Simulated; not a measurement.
Species: C23Si23H52 rod of 10 cages (charge 0, multiplicity 1).

Computed with PBE-D3(BJ)/def2-SVP.

Input:
```yaml
crystal:
  periodic: [false, false, false]
  atoms:
    - { symbol: Si, position_ang: [1.648632, -0.538331, -0.469828] }
    - { symbol: C, position_ang: [0.523742, -1.627908, 0.605336] }
    - { symbol: C, position_ang: [0.551729, 0.553553, -1.582833] }
    - { symbol: C, position_ang: [2.739169, 0.589474, 0.598897] }
    - { symbol: Si, position_ang: [-0.563019, -2.74959, -0.473636] }
    - { symbol: Si, position_ang: [-0.54714, -0.549765, -2.669282] }
    - { symbol: Si, position_ang: [-0.554094, -0.550487, 1.745911] }
    - { symbol: Si, position_ang: [-0.54157, 1.650968, -0.472244] }
    - { symbol: Si, position_ang: [1.653505, 1.65219, -2.673459] }
    - { symbol: Si, position_ang: [1.665838, 1.671093, 1.739353] }
    - { symbol: Si, position_ang: [3.860266, 1.67577, -0.484347] }
    - { symbol: C, position_ang: [-1.653971, -1.651355, -1.586558] }
    - { symbol: C, position_ang: [-1.63054, 0.526795, 0.604002] }
    - { symbol: C, position_ang: [0.556795, 0.561601, 2.80346] }
    - { symbol: C, position_ang: [0.584445, 2.742597, 0.596888] }
    - { symbol: C, position_ang: [2.757521, 2.761504, -1.599355] }
    - { symbol: Si, position_ang: [-2.752212, -0.559177, -0.475211] }
    - { symbol: Si, position_ang: [1.669706, 3.864133, -0.486546] }
    - { symbol: C, position_ang: [-1.692649, -3.842954, 0.592834] }
    - { symbol: C, position_ang: [-1.668799, -1.662974, 2.801168] }
    - { symbol: C, position_ang: [2.780545, 2.78852, 2.786711] }
    - { symbol: C, position_ang: [4.957475, 2.805415, 0.576065] }
    - { symbol: Si, position_ang: [-2.751368, -2.747512, -2.680901] }
    - { symbol: Si, position_ang: [-2.774816, -2.769718, 1.7338] }
    - { symbol: Si, position_ang: [3.850976, 3.855417, -2.703107] }
    - { symbol: Si, position_ang: [3.88627, 3.894746, 1.71499] }
    - { symbol: C, position_ang: [-3.846836, -1.68858, 0.590503] }
    - { symbol: C, position_ang: [2.797275, 4.96368, 0.573522] }
    - { symbol: Si, position_ang: [-2.773675, -4.961003, -0.494822] }
    - { symbol: Si, position_ang: [6.081618, 3.885232, -0.512395] }
    - { symbol: C, position_ang: [-3.860951, -3.858642, -1.609419] }
    - { symbol: C, position_ang: [4.944013, 4.949759, -1.604488] }
    - { symbol: Si, position_ang: [-4.964601, -2.770614, -0.496537] }
    - { symbol: Si, position_ang: [3.876789, 6.08777, -0.515286] }
    - { symbol: C, position_ang: [-3.894464, -3.887023, 2.778082] }
    - { symbol: C, position_ang: [5.001515, 5.012235, 2.76647] }
    - { symbol: C, position_ang: [-3.906902, -6.065613, 0.562831] }
    - { symbol: C, position_ang: [7.162324, 4.998678, 0.579493] }
    - { symbol: Si, position_ang: [-4.949869, -4.948063, -2.72099] }
    - { symbol: Si, position_ang: [-4.99164, -4.987344, 1.693987] }
    - { symbol: Si, position_ang: [6.10557, 6.117011, 1.688908] }
    - { symbol: C, position_ang: [-6.069439, -3.904504, 0.560341] }
    - { symbol: C, position_ang: [4.987721, 7.171171, 0.5763] }
    - { symbol: Si, position_ang: [-4.974169, -7.178789, -0.542629] }
    - { symbol: C, position_ang: [-6.048818, -6.048812, -1.627916] }
    - { symbol: Si, position_ang: [-7.180818, -4.975353, -0.54359] }
    - { symbol: H, position_ang: [2.517995, -1.413179, -1.341551] }
    - { symbol: H, position_ang: [1.17418, -2.280276, 1.23276] }
    - { symbol: H, position_ang: [3.392821, -0.058988, 1.227051] }
    - { symbol: H, position_ang: [0.308922, -3.62131, -1.345927] }
    - { symbol: H, position_ang: [0.318054, -1.415617, -3.551283] }
    - { symbol: H, position_ang: [-1.407488, 0.310113, -3.561829] }
    - { symbol: H, position_ang: [-1.416059, 2.519008, -1.345866] }
    - { symbol: H, position_ang: [2.514307, 0.782788, -3.556449] }
    - { symbol: H, position_ang: [0.787805, 2.50739, -3.565495] }
    - { symbol: H, position_ang: [4.725933, 0.796492, -1.355949] }
    - { symbol: H, position_ang: [-2.282144, 1.177447, 1.231951] }
    - { symbol: H, position_ang: [-0.075499, 1.194417, 3.464465] }
    - { symbol: H, position_ang: [1.190461, -0.06992, 3.464385] }
    - { symbol: H, position_ang: [-0.064888, 3.395816, 1.224549] }
    - { symbol: H, position_ang: [-3.622408, 0.313799, -1.347937] }
    - { symbol: H, position_ang: [0.789674, 4.72782, -1.359406] }
    - { symbol: H, position_ang: [-1.044467, -4.497544, 1.220298] }
    - { symbol: H, position_ang: [-2.303083, -1.031773, 3.461799] }
    - { symbol: H, position_ang: [-1.038462, -2.297469, 3.462329] }
    - { symbol: H, position_ang: [2.150908, 3.424775, 3.447055] }
    - { symbol: H, position_ang: [3.417222, 2.160718, 3.448337] }
    - { symbol: H, position_ang: [5.602776, 2.155295, 1.211118] }
    - { symbol: H, position_ang: [-1.886883, -3.607442, -3.569449] }
    - { symbol: H, position_ang: [-3.6136, -1.882126, -3.566437] }
    - { symbol: H, position_ang: [4.704574, 2.984822, -3.592634] }
    - { symbol: H, position_ang: [2.978992, 4.708217, -3.591974] }
    - { symbol: H, position_ang: [-4.500915, -1.039856, 1.217864] }
    - { symbol: H, position_ang: [2.145738, 5.60897, 1.207201] }
    - { symbol: H, position_ang: [-1.897392, -5.830217, -1.365343] }
    - { symbol: H, position_ang: [6.950383, 3.008394, -1.383558] }
    - { symbol: H, position_ang: [5.577301, 5.582476, -2.26732] }
    - { symbol: H, position_ang: [-5.833213, -1.895636, -1.369139] }
    - { symbol: H, position_ang: [2.999845, 6.953633, -1.389148] }
    - { symbol: H, position_ang: [-4.533333, -3.259258, 3.437218] }
    - { symbol: H, position_ang: [-3.268631, -4.524101, 3.440802] }
    - { symbol: H, position_ang: [4.367465, 5.642482, 3.427964] }
    - { symbol: H, position_ang: [5.631407, 4.379238, 3.429372] }
    - { symbol: H, position_ang: [-3.260046, -6.713074, 1.19774] }
    - { symbol: H, position_ang: [7.827903, 4.363685, 1.204066] }
    - { symbol: H, position_ang: [7.820666, 5.619552, -0.066449] }
    - { symbol: H, position_ang: [-4.079072, -5.802323, -3.60866] }
    - { symbol: H, position_ang: [-5.806364, -4.076596, -3.605975] }
    - { symbol: H, position_ang: [-5.872001, -5.866338, 2.551156] }
    - { symbol: H, position_ang: [6.982229, 6.997268, 2.549816] }
    - { symbol: H, position_ang: [-6.718145, -3.258573, 1.194984] }
    - { symbol: H, position_ang: [4.351776, 7.837515, 1.199118] }
    - { symbol: H, position_ang: [5.6089, 7.829035, -0.069919] }
    - { symbol: H, position_ang: [-4.101931, -8.056886, -1.405766] }
    - { symbol: H, position_ang: [-5.84592, -8.076804, 0.3007] }
    - { symbol: H, position_ang: [-6.680124, -6.681673, -2.291068] }
    - { symbol: H, position_ang: [-8.061792, -4.107138, -1.407895] }
    - { symbol: H, position_ang: [-8.07678, -5.847339, 0.301761] }
basis:
  gaussian: { orbitals: def2-svp }
hamiltonian:
  xc: pbe
  dispersion: d3bj
output:
  orbitals: { seedname: orb }
  forces: true
scf:
  lower_state_search: light
magnetization:
  spin_polarized: false
```

Output:

```
Functional definition: PBE
11158 factors; their error is unknown
mean field evaluation 1: about -205578.9185 eV, gradient 2.3e2 eV
mean field evaluation 2: about -205309.9466 eV, gradient 3.7e2 eV
mean field evaluation 4: about -205700.8341 eV, gradient 2.8e1 eV
mean field evaluation 8: about -205702.9611 eV, gradient 1.4e0 eV
mean field evaluation 16: about -205702.1230 eV, gradient 4.1e-2 eV
mean field -205702.12296032 eV, -7559.4135888851 hartree, gradient 1.4e-5 eV, S^2 0.000000; 0 other end points of the search recorded, 0 dependent functions left out
reference -205702.12307725 eV, -7559.4135931820 hartree; 256, 256 occupied and 740, 740 virtual orbitals, 11158 factors
Total energy: -205709.20594113 eV, -7559.6738836286 hartree
Atom 0 at     1.648632    -0.538331    -0.469828 Å, force    -0.000347     0.002814    -0.003801 eV/Å
Atom 1 at     0.523742    -1.627908     0.605336 Å, force    -0.002976    -0.002977     0.003035 eV/Å
Atom 2 at     0.551729     0.553553    -1.582833 Å, force     0.004631     0.000290    -0.001236 eV/Å
Atom 3 at     2.739169     0.589474     0.598897 Å, force     0.004528     0.001656     0.001258 eV/Å
Atom 4 at    -0.563019    -2.749590    -0.473636 Å, force     0.002382     0.005784    -0.006065 eV/Å
Atom 5 at    -0.547140    -0.549765    -2.669282 Å, force     0.002753     0.004358    -0.001118 eV/Å
Atom 6 at    -0.554094    -0.550487     1.745911 Å, force     0.001422     0.002479     0.001763 eV/Å
Atom 7 at    -0.541570     1.650968    -0.472244 Å, force     0.002947    -0.000341    -0.002158 eV/Å
Atom 8 at     1.653505     1.652190    -2.673459 Å, force    -0.010102    -0.008338    -0.001469 eV/Å
Atom 9 at     1.665838     1.671093     1.739353 Å, force    -0.001037    -0.000142    -0.002644 eV/Å
Atom 10 at     3.860266     1.675770    -0.484347 Å, force    -0.008645    -0.007756    -0.002229 eV/Å
Atom 11 at    -1.653971    -1.651355    -1.586558 Å, force    -0.001239    -0.003417     0.003292 eV/Å
Atom 12 at    -1.630540     0.526795     0.604002 Å, force    -0.004249    -0.002167     0.004038 eV/Å
Atom 13 at     0.556795     0.561601     2.803460 Å, force    -0.001349    -0.002416    -0.001535 eV/Å
Atom 14 at     0.584445     2.742597     0.596888 Å, force     0.001680     0.005667     0.003151 eV/Å
Atom 15 at     2.757521     2.761504    -1.599355 Å, force     0.011562     0.007354    -0.004402 eV/Å
Atom 16 at    -2.752212    -0.559177    -0.475211 Å, force     0.003889    -0.000587    -0.004930 eV/Å
Atom 17 at     1.669706     3.864133    -0.486546 Å, force    -0.008216    -0.009703    -0.002800 eV/Å
Atom 18 at    -1.692649    -3.842954     0.592834 Å, force    -0.003716    -0.002885     0.006227 eV/Å
Atom 19 at    -1.668799    -1.662974     2.801168 Å, force     0.001648     0.000025    -0.005226 eV/Å
Atom 20 at     2.780545     2.788520     2.786711 Å, force    -0.000419     0.001144     0.001362 eV/Å
Atom 21 at     4.957475     2.805415     0.576065 Å, force     0.003630     0.004139     0.000602 eV/Å
Atom 22 at    -2.751368    -2.747512    -2.680901 Å, force     0.002536     0.000228     0.002929 eV/Å
Atom 23 at    -2.774816    -2.769718     1.733800 Å, force     0.001284     0.002140    -0.002739 eV/Å
Atom 24 at     3.850976     3.855417    -2.703107 Å, force    -0.012784    -0.012846     0.003326 eV/Å
Atom 25 at     3.886270     3.894746     1.714990 Å, force    -0.005081    -0.004765    -0.002566 eV/Å
Atom 26 at    -3.846836    -1.688580     0.590503 Å, force    -0.002683    -0.002854     0.008407 eV/Å
Atom 27 at     2.797275     4.963680     0.573522 Å, force     0.002929     0.004229     0.002098 eV/Å
Atom 28 at    -2.773675    -4.961003    -0.494822 Å, force     0.001554     0.004354    -0.008209 eV/Å
Atom 29 at     6.081618     3.885232    -0.512395 Å, force    -0.001410    -0.006361     0.001852 eV/Å
Atom 30 at    -3.860951    -3.858642    -1.609419 Å, force    -0.002862    -0.002888    -0.001189 eV/Å
Atom 31 at     4.944013     4.949759    -1.604488 Å, force     0.003825     0.004064    -0.002885 eV/Å
Atom 32 at    -4.964601    -2.770614    -0.496537 Å, force     0.002411    -0.002458    -0.010355 eV/Å
Atom 33 at     3.876789     6.087770    -0.515286 Å, force    -0.004658    -0.002916     0.002134 eV/Å
Atom 34 at    -3.894464    -3.887023     2.778082 Å, force     0.003364    -0.000570     0.001895 eV/Å
Atom 35 at     5.001515     5.012235     2.766470 Å, force     0.001976     0.004317    -0.000323 eV/Å
Atom 36 at    -3.906902    -6.065613     0.562831 Å, force    -0.001046    -0.001591     0.001914 eV/Å
Atom 37 at     7.162324     4.998678     0.579493 Å, force     0.002857     0.004127    -0.000564 eV/Å
Atom 38 at    -4.949869    -4.948063    -2.720990 Å, force     0.006394     0.010399     0.003526 eV/Å
Atom 39 at    -4.991640    -4.987344     1.693987 Å, force     0.002382     0.005939    -0.001939 eV/Å
Atom 40 at     6.105570     6.117011     1.688908 Å, force    -0.000438    -0.000313     0.004194 eV/Å
Atom 41 at    -6.069439    -3.904504     0.560341 Å, force    -0.002007     0.000609     0.004522 eV/Å
Atom 42 at     4.987721     7.171171     0.576300 Å, force     0.003638     0.003224     0.000402 eV/Å
Atom 43 at    -4.974169    -7.178789    -0.542629 Å, force    -0.000514    -0.000101    -0.010307 eV/Å
Atom 44 at    -6.048818    -6.048812    -1.627916 Å, force    -0.001259    -0.003876     0.006235 eV/Å
Atom 45 at    -7.180818    -4.975353    -0.543590 Å, force    -0.001047     0.002367    -0.011885 eV/Å
Atom 46 at     2.517995    -1.413179    -1.341551 Å, force     0.001573    -0.000610     0.000510 eV/Å
Atom 47 at     1.174180    -2.280276     1.232760 Å, force     0.000180     0.001612     0.002589 eV/Å
Atom 48 at     3.392821    -0.058988     1.227051 Å, force     0.000357     0.000009     0.001620 eV/Å
Atom 49 at     0.308922    -3.621310    -1.345927 Å, force     0.001057    -0.000703     0.001385 eV/Å
Atom 50 at     0.318054    -1.415617    -3.551283 Å, force    -0.000097    -0.002255     0.000512 eV/Å
Atom 51 at    -1.407488     0.310113    -3.561829 Å, force    -0.002525     0.000864     0.002673 eV/Å
Atom 52 at    -1.416059     2.519008    -1.345866 Å, force    -0.000440     0.000531     0.002282 eV/Å
Atom 53 at     2.514307     0.782788    -3.556449 Å, force     0.002112    -0.000328    -0.000858 eV/Å
Atom 54 at     0.787805     2.507390    -3.565495 Å, force    -0.000701     0.002744     0.000906 eV/Å
Atom 55 at     4.725933     0.796492    -1.355949 Å, force     0.000890     0.000354    -0.000260 eV/Å
Atom 56 at    -2.282144     1.177447     1.231951 Å, force    -0.000680     0.001856     0.000579 eV/Å
Atom 57 at    -0.075499     1.194417     3.464465 Å, force    -0.000853     0.003079    -0.000378 eV/Å
Atom 58 at     1.190461    -0.069920     3.464385 Å, force     0.002558    -0.001346     0.000391 eV/Å
Atom 59 at    -0.064888     3.395816     1.224549 Å, force    -0.001507     0.001295     0.001064 eV/Å
Atom 60 at    -3.622408     0.313799    -1.347937 Å, force    -0.001704     0.000046     0.000423 eV/Å
Atom 61 at     0.789674     4.727820    -1.359406 Å, force     0.000763     0.000480    -0.000271 eV/Å
Atom 62 at    -1.044467    -4.497544     1.220298 Å, force    -0.000504     0.001834     0.002779 eV/Å
Atom 63 at    -2.303083    -1.031773     3.461799 Å, force    -0.002033     0.001201    -0.001629 eV/Å
Atom 64 at    -1.038462    -2.297469     3.462329 Å, force     0.001942    -0.003146     0.000928 eV/Å
Atom 65 at     2.150908     3.424775     3.447055 Å, force     0.000037     0.000880    -0.000320 eV/Å
Atom 66 at     3.417222     2.160718     3.448337 Å, force     0.001342    -0.000656     0.000260 eV/Å
Atom 67 at     5.602776     2.155295     1.211118 Å, force     0.000945     0.000510     0.000968 eV/Å
Atom 68 at    -1.886883    -3.607442    -3.569449 Å, force     0.001466    -0.001172     0.000543 eV/Å
Atom 69 at    -3.613600    -1.882126    -3.566437 Å, force     0.000474     0.001463     0.001089 eV/Å
Atom 70 at     4.704574     2.984822    -3.592634 Å, force     0.002096     0.001801     0.002336 eV/Å
Atom 71 at     2.978992     4.708217    -3.591974 Å, force     0.002598     0.002848     0.001044 eV/Å
Atom 72 at    -4.500915    -1.039856     1.217864 Å, force    -0.001516     0.000471     0.002115 eV/Å
Atom 73 at     2.145738     5.608970     1.207201 Å, force     0.001300     0.000730     0.000281 eV/Å
Atom 74 at    -1.897392    -5.830217    -1.365343 Å, force     0.000579    -0.001641     0.000372 eV/Å
Atom 75 at     6.950383     3.008394    -1.383558 Å, force     0.001596     0.000896    -0.000160 eV/Å
Atom 76 at     5.577301     5.582476    -2.267320 Å, force    -0.001375    -0.000216    -0.000168 eV/Å
Atom 77 at    -5.833213    -1.895636    -1.369139 Å, force    -0.000842     0.000304     0.002642 eV/Å
Atom 78 at     2.999845     6.953633    -1.389148 Å, force     0.000440     0.002657     0.000258 eV/Å
Atom 79 at    -4.533333    -3.259258     3.437218 Å, force    -0.003353    -0.000552    -0.000018 eV/Å
Atom 80 at    -3.268631    -4.524101     3.440802 Å, force     0.000319    -0.002205    -0.000184 eV/Å
Atom 81 at     4.367465     5.642482     3.427964 Å, force    -0.002126     0.000520    -0.001129 eV/Å
Atom 82 at     5.631407     4.379238     3.429372 Å, force     0.001825     0.000412    -0.002735 eV/Å
Atom 83 at    -3.260046    -6.713074     1.197740 Å, force    -0.001698    -0.001419     0.001040 eV/Å
Atom 84 at     7.827903     4.363685     1.204066 Å, force    -0.000459    -0.000608     0.000862 eV/Å
Atom 85 at     7.820666     5.619552    -0.066449 Å, force     0.001215    -0.000365    -0.003062 eV/Å
Atom 86 at    -4.079072    -5.802323    -3.608660 Å, force    -0.000713    -0.002989     0.000248 eV/Å
Atom 87 at    -5.806364    -4.076596    -3.605975 Å, force    -0.002014    -0.001690    -0.000792 eV/Å
Atom 88 at    -5.872001    -5.866338     2.551156 Å, force     0.000280    -0.001322     0.002570 eV/Å
Atom 89 at     6.982229     6.997268     2.549816 Å, force     0.001615    -0.000704    -0.000713 eV/Å
Atom 90 at    -6.718145    -3.258573     1.194984 Å, force    -0.001452    -0.000942    -0.000735 eV/Å
Atom 91 at     4.351776     7.837515     1.199118 Å, force    -0.001400    -0.001699     0.000518 eV/Å
Atom 92 at     5.608900     7.829035    -0.069919 Å, force     0.000186    -0.000495    -0.001848 eV/Å
Atom 93 at    -4.101931    -8.056886    -1.405766 Å, force    -0.000739     0.001034     0.000924 eV/Å
Atom 94 at    -5.845920    -8.076804     0.300700 Å, force    -0.000351    -0.001975     0.000229 eV/Å
Atom 95 at    -6.680124    -6.681673    -2.291068 Å, force    -0.001000    -0.000081     0.001326 eV/Å
Atom 96 at    -8.061792    -4.107138    -1.407895 Å, force     0.002596     0.000587     0.001533 eV/Å
Atom 97 at    -8.076780    -5.847339     0.301761 Å, force    -0.000399    -0.001337    -0.000124 eV/Å
Dipole moment:     0.293961     0.295103     1.524156 e Å
```
